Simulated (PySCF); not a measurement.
A mixed set of molecules.

All values: B3LYP/def2-SVPD (PySCF) at PBE0-D3(BJ)/def2-SVP geometries, gas phase, one conformer each. Core orbitals are frozen in the response; Δα² is half the sum of the squared differences of the principal polarisabilities. Atoms past krypton carry effective core potentials. The calculation is non-relativistic apart from the core potentials, for arsenic and selenium too.

Task: Rank by vertical ionisation energy (ΔSCF), lowest first.
A. `C=C(C)[C@H]([AsH2])CCC`
B. `C#C[P@@H](=[Se])c1ccccc1`
C. `C[C@@H]1CC[Se]C1`

Result: C (8.04 eV), B (8.21 eV), A (8.40 eV).

Task: Rank by mean static polarisability, lowest first.
A. `C=C(C)[C@H]([AsH2])CCC`
B. `C[C@@H]1CC[Se]C1`
C. `C=C[Si](Cl)(Cl)Cl`
D. `[H][Hf+]1234([H])([H])<-[cH]5[cH]->1[cH]->2[c-]->3(C)[cH]->45`
E. `C#C[P@@H](=[Se])c1ccccc1`

Result: B (12.95 Å³), C (13.20 Å³), D (16.29 Å³), A (17.94 Å³), E (22.04 Å³).

Task: Rank by HOMO energy, lowest first.
A. `C#C[P@@H](=[Se])c1ccccc1`
B. `C[Se]CC1CC1`
C. `C=C[Si](Cl)(Cl)Cl`
D. `C=C(C)[C@H]([AsH2])CCC`
E. `[H][Hf+]1234([H])([H])<-[cH]5[cH]->1[cH]->2[c-]->3(C)[cH]->45`

Result: C (-8.40 eV), E (-7.25 eV), D (-6.49 eV), A (-6.12 eV), B (-5.77 eV).

All values together:

```
                                                       SMILES    formula  μ (D)  HOMO (eV)  LUMO (eV)  α (Å³)  Δα (Å³)  electrons  α per electron (Å³)  ΔSCF removal energy (eV)
                                            C=C[Si](Cl)(Cl)Cl  C2H3Cl3Si   2.36      -8.40      -1.74   13.20     2.57         80                0.165                         –
                                             C[C@@H]1CC[Se]C1    C5H10Se   2.08      -5.68      -0.19   12.95     3.48         74                0.175                      8.04
                                                  C[Se]CC1CC1    C5H10Se   1.62      -5.77      -0.06   13.18     3.87         74                0.178                      8.11
[H][Hf+]1234([H])([H])<-[cH]5[cH]->1[cH]->2[c-]->3(C)[cH]->45    C6H10Hf   2.14      -7.25      -1.70   16.29     2.09        118                0.138                         –
                                       C=C(C)[C@H]([AsH2])CCC    C7H15As   0.87      -6.49      -0.29   17.94     3.72         90                0.199                      8.40
                                     C#C[P@@H](=[Se])c1ccccc1    C8H7PSe   4.60      -6.12      -1.57   22.04    10.72        104                0.212                      8.21
```

Conformers: `C=C[Si](Cl)(Cl)Cl`; `[CH3:1][C@@H:2]1[CH2:3][CH2:4][Se:5][CH2:6]1` with C1–C2–C3–C4 -177°, C2–C3–C4–Se5 39°, C3–C4–Se5–C6 -14°, C4–Se5–C6–C2 -14°; `[CH3:1][Se:2][CH2:3][CH:4]1[CH2:5][CH2:6]1` with C1–Se2–C3–C4 65°, Se2–C3–C4–C5 -162°; `[H][Hf+]1234([H])([H])<-[cH]5[cH]->1[cH]->2[c-]->3(C)[cH]->45` (singlet state); `[CH2:1]=[C:2]([CH3:3])[C@H:4]([AsH2:5])[CH2:6][CH2:7][CH3:8]` with C1–C2–C4–As5 -110°, C2–C4–As5–H 152° and 59°, C2–C4–C6–C7 -172°, C4–C6–C7–C8 176°; `[CH:1]#[C:2][P@@H:3](=[Se:4])[c:5]1[cH:6][cH:7][cH:8][cH:9][cH:10]1` with C2–P3–C5–C6 -129°.

A dash marks a removal energy that wasn't run or isn't settled.

Task: How closely does the mean polarisability follow the number of electrons in this set?

Result: The correlation coefficient is 0.67; α per electron runs from 0.138 to 0.212 Å³.

Cost: 6 timed runs behind this (TDDFT B3LYP/def2-SVPD; inputs of 9 to 23 atoms) took 47 s to 7.7 min of wall time each (median 1.8 min), on one thread of various AMD EPYC, Arm Neoverse and Intel Xeon processors (where recorded). Some hosts were shared, so the times are rough.
